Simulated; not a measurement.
## Reading a saddle point

A first-order saddle point of SiNH5F2, closed shell, PBE0-D4/def2-TZVP, with one imaginary mode of 1430i cm⁻¹:

```xyz
9
angstrom
Si -0.7028 -0.3103 -0.1216
N 1.0623 0.2213 -0.0525
F -0.4728 -1.6539 -1.0004
F -1.2343 -1.0108 1.2089
H -1.5521 0.4227 -1.0757
H 0.3782 1.1117 0.4492
H -0.6797 1.2103 0.8127
H 1.5950 -0.2225 0.6884
H 1.6060 0.2318 -0.9090
```

Basis: def2-TZVPP and def2-QZVPP; cores frozen in the correlated methods. Extrapolation: Hartree–Fock as exp(−7.88 √X), correlation as X^−2.97.

Q: Which contacts change along the imaginary mode, and what lies on either side? (A judgement: the text doesn't fix the answer.)

A: Computed: The step is SiNH₃F₂ ([NH2][SiH]([F])[F]) + H₂ → SiH₂F₂ ([F][SiH2][F]) + NH₃, with the molecules in contact on both sides. Shortening one way: Si1–H7, N2–H6; lengthening the same way: Si1–N2, H6–H7.
```json
{"pair": "Si1–H7", "one side (Å)": "4.36", "saddle (Å)": "1.78", "other side (Å)": "1.48"}
{"pair": "N2–H6", "one side (Å)": "2.84", "saddle (Å)": "1.23", "other side (Å)": "1.01"}
{"pair": "Si1–N2", "one side (Å)": "1.69", "saddle (Å)": "1.84", "other side (Å)": "2.33"}
{"pair": "H6–H7", "one side (Å)": "0.75", "saddle (Å)": "1.12", "other side (Å)": "2.79"}
```

Q: Which side is lower, and how far does the saddle lie above each? (An estimate is asked for; the value comes from the calculation.)

A: By the calculation: The side with Si1–N2, H6–H7 short is lower by 33.6 kJ/mol; the saddle lies 213.5 kJ/mol above it and 179.9 kJ/mol above the other (CCSD(T) at an estimated basis limit (MP2 extrapolated from triple and quadruple zeta, plus CCSD(T) − MP2 in triple zeta); electronic energies).

T1 diagnostic: at most 0.012.

Labels in which every atom is bracketed show which atoms are joined, not bond orders.

For scale, one of the runs: CCSD(T)/def2-TZVPP, 205 basis functions (an equivalent command: `dft run in.yaml --threads 4`). Time: 56 s of wall clock on 4 CPU threads; the host was shared. Peak host memory: 2.8 GiB.
